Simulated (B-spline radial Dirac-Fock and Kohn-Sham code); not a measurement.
**Binding energies of Cf⁹⁺**

System: Cf⁹⁺, configuration [Xe] 4f14 5d10 5f7 6s2 6p2; nuclear rms radius 5.8435 fm (A = 251).

Method: Dirac-Fock ΔSCF + Breit + QED. Computed with an atomic code on a B-spline grid. Correlation and solid-state effects are left out. Energies are counted from the vacuum level.

All terms are in eV, carry their sign (relaxation lowers the binding energy) and add up to the binding energy; ⟨r⟩ is the mean radius of the orbital in the initial state.

```tsv
subshell	−ε (Koopmans)	relaxation	Breit	self-energy	vacuum polarisation	binding energy	⟨r⟩ (bohr)
K (1s)	136114.7	-107.66	-599.90	-443.74	122.09	135085.5	0.012
L1 (2s)	26364.9	-63.22	-77.06	-75.91	20.37	26169.1	0.051
L2 (2p1/2)	25460.7	-69.56	-127.73	-9.20	3.03	25257.3	0.041
L3 (2p3/2)	20189.4	-62.09	-64.53	-7.08	-0.58	20055.1	0.052
M1 (3s)	6981.5	-34.94	-15.70	-17.85	4.82	6917.8	0.133
M2 (3p1/2)	6568.5	-36.73	-26.36	-2.64	0.80	6503.6	0.125
M3 (3p3/2)	5322.5	-32.62	-12.45	-1.93	-0.18	5275.3	0.145
M4 (3d3/2)	4682.5	-36.58	-11.38	1.06	-0.21	4635.4	0.125
M5 (3d5/2)	4441.1	-35.28	-7.56	0.47	-0.19	4398.6	0.130
N1 (4s)	1992.0	-15.37	-3.78	-4.86	1.32	1969.3	0.288
N2 (4p1/2)	1800.7	-15.63	-6.44	-0.63	0.21	1778.2	0.286
N3 (4p3/2)	1461.6	-13.51	-2.61	-0.45	-0.07	1444.9	0.323
N4 (4d3/2)	1159.9	-13.92	-2.04	0.33	-0.07	1144.2	0.317
N5 (4d5/2)	1098.7	-13.32	-1.10	0.18	-0.06	1084.4	0.328
N6 (4f5/2)	700.8	-14.45	-0.19	0.30	-0.05	686.4	0.312
N7 (4f7/2)	684.2	-14.12	0.24	0.24	-0.05	670.5	0.318
O1 (5s)	574.5	-5.13	-0.92	-1.27	0.35	567.5	0.593
O2 (5p1/2)	494.1	-4.92	-1.52	-0.13	0.05	487.5	0.613
O3 (5p3/2)	408.1	-3.90	-0.53	-0.08	-0.02	403.5	0.688
O4 (5d3/2)	287.1	-3.31	-0.32	0.10	-0.02	283.6	0.749
O5 (5d5/2)	273.9	-3.04	-0.12	0.06	-0.02	270.8	0.775
O6,7 (5f)	141.0	-1.74	0.09	0.05	-0.01	139.4	0.988
P1 (6s)	186.5	-0.77	-0.22	-0.32	0.09	185.2	1.220
P2,3 (6p)	148.3	-0.47	-0.20	-0.02	0.00	147.6	1.458
```

For the deepest level, K (1s), the Breit terms make up -0.444 % of the binding energy, QED -0.238 % and orbital relaxation -0.080 %.

Going to the tabulated ground configuration of the next ion removes an electron from O6,7 (5f), computed at 139.4 eV. NIST lists 152 ± 7 eV as the ionisation energy of this species (theoretical), +12.60 eV from the computed value. Where a p, d or f shell is open in either ion the computed value averages over both j values and all terms, while the table refers to the lowest levels; that difference holds spin-orbit splitting (largest in heavy or highly charged ions), term energies where several electrons share open shells, and correlation, and it can reach 10 % or more.
